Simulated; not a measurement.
Consider the redistribution: `B[SiH](Cl)Br` + `C=[N][SnH3]` → `B[SiH](Br)N=C` + `[Cl][SnH3]`.

Isolated molecules relaxed with PBE0-D4/def2-TZVP; ΔE leaves out vibrations. CCSD(T)/CBS adds triple-zeta CCSD(T) − MP2 to the extrapolated MP2 energy (def2 sets, frozen cores). DFT in def2-TZVPP. Elements past krypton have def2 core potentials. For Br, Sn outer-core shells are correlated without core-valence functions, which leaves a few kJ/mol of doubt a bond. Scalar relativity is left out up to krypton. One conformer a species, not always the lowest. Close contacts that the SMILES don't draw, and that count in the energies: Br···B 2.50 Å in `B[SiH](Cl)Br`; Br···B 2.40 Å in `B[SiH](Br)N=C`.

`B[SiH](Cl)Br`:

Cartesian coordinates in Å:
```
B 0.823 0.809 0.080
Si -0.714 -0.370 0.283
Cl -0.623 -2.127 1.313
Br 0.099 -0.613 -1.846
H 0.647 1.916 -0.326
H 1.908 0.386 0.330
H -2.139 0.000 0.165
```

`C=[N][SnH3]`:

```xyz
8

C     1.070   -0.060    1.221
N     0.587   -0.812    0.337
Sn   -0.810   -0.055   -0.968
H     1.817   -0.458    1.922
H     0.813    1.002    1.376
H    -0.173   -0.227   -2.538
H    -1.078    1.593   -0.573
H    -2.226   -0.983   -0.778
```

`B[SiH](Br)N=C`:

Z-matrix (Å, degrees):
```
B
Br 1 2.405
Si 1 1.949 2 64.2
H 1 1.193 2 103.4 3 -115.4
H 1 1.192 2 103.5 3 116.5
N 3 1.704 1 123.4 2 -104.9
H 3 1.478 1 126.6 2 94.8
C 6 1.255 3 133.8 1 79.2
H 8 1.095 6 120.3 3 -176.1
H 8 1.099 6 123.5 3 4.0
```

`[Cl][SnH3]`:

```xyz
5

Cl   -1.069    0.859    1.655
Sn    0.092   -0.074   -0.142
H     0.889    1.218   -0.908
H    -1.082   -0.800   -1.135
H     1.170   -1.203    0.530
```

| level | ΔE (kcal/mol) |
| --- | --- |
| LDA (SPW92) | -14.7 |
| PBE0-D4 | -14.4 |
| ωB97X-V | -13.9 |
| B2PLYP | -13.7 |
| PBE0 | -14.3 |
| HF/def2-QZVPP | -16.5 |
| MP2/def2-QZVPP | -12.7 |
| SCS-MP2/def2-QZVPP | -12.9 |

(1) What does CCSD(T)/CBS give? (Best estimate.)

Largest T1 diagnostic among the species: 0.014.

Results:

(1) The calculation gave: -13.1 kcal/mol. The listed levels differ from it by -1.6, -1.3, -0.8, -0.6, -1.2, -3.4, 0.4, 0.2 kcal/mol.

In def2-TZVPP, CCSD(T) changes the Hartree–Fock value by +3.8 kcal/mol (the triples alone add +0.5 kcal/mol) and MP2 changes it by +4.0 kcal/mol. From PBE to PBE0 (25 % exact exchange), in def2-TZVPP and without D4, ΔE moves by −0.8 kcal/mol.

CCSD(T)/CBS has its own doubt, a few kJ/mol and more with outer-core shells, so smaller differences from it don't rank the levels.

Wall-clock times of runs on species here (5 to 10 atoms): PBE0-D4/def2-TZVPP single point (4 runs), 1.1 to 3.7 s each; wB97X-V/def2-TZVPP single point (4 runs), 2.9 to 11 s each; MP2/def2-QZVPP single point (4 runs), 4.4 to 22 s each; PBE0-D4/def2-TZVP relaxation (4 runs), 5.5 to 61 s each; CCSD(T)/def2-TZVPP single point (4 runs), 5.5 s to 2.6 min each; PBE0-D4/def2-TZVP vibrational analysis (4 runs), 15 s to 2.4 min each. They ran on 2 to 4 threads of Arm Neoverse V1 or Arm Neoverse V2 (where recorded). Some hosts were shared, and the program was a development build.
